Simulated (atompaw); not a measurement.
## PBEsol PAW (atompaw) dataset for Zn, scalar-relativistic all-electron reference.

- Element: Zn
- Generator: atompaw 4.2.0.5
- Type: PAW
- Functional: PBEsol
- Relativity: scalar-relativistic
- Frozen core: [Ne] 3s2
- Valence charge: 18
- Reference configuration: 3p6 3d10 4s0.5 4p0 (charge +1.5)
- Partial waves: 4s (bound); 4s channel at 2.6 Ry; 3p (bound); 4p (bound, empty); 3d (bound); 3d channel at 2.3 Ry
- Local potential: bessel scheme, radius 1.95 bohr
- Core correction: smooth core density matched at 1.10 bohr
- Augmentation charge: gaussian compensation charge, radius 1.65 bohr; PAW radius 2.15 bohr; waves and projectors: bloechl

All-electron outer shells of the reference configuration (PBEsol, scalar-relativistic, ld1.x):

```tsv
shell	level (eV)	outermost node (bohr)	outermost maximum (bohr)
3s	-144.01	0.28	0.59
3p	-98.37	0.25	0.59
3d	-25.16	–	0.57
4s	-18.32	0.84	1.94
4p	-11.48	0.91	2.40
```

Does this generation succeed?

No. atompaw 4.2.0.5 stopped with "atompaw: terminating projector 1000": the iteration for the Blöchl projector did not settle.

Run time: the atompaw run behind this lasted 3.5 s of wall time on one thread (processor not recorded).
